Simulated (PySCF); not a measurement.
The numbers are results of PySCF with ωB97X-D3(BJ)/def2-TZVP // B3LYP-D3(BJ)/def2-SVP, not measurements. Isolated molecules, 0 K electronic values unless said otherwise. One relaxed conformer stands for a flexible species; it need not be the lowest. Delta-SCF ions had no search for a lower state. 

Reference species: [In(CH3)3(NH3)] (neutral, multiplicity 1).

| Item | Result |
|---|---|
| S1 oscillator strength | 0.003 |
| vertical ionisation energy (Delta-SCF) | 8.52 eV |

Changed species: [In(CH3)3(H2O)] (adduct with H2O; the reference has adduct with NH3).

### Question
Give the shifts of the S1 oscillator strength and vertical ionisation energy (Delta-SCF).

### Answer
the S1 oscillator strength hardly moves; the vertical ionisation energy (Delta-SCF) increases by 0.22 eV, to 8.74 eV.
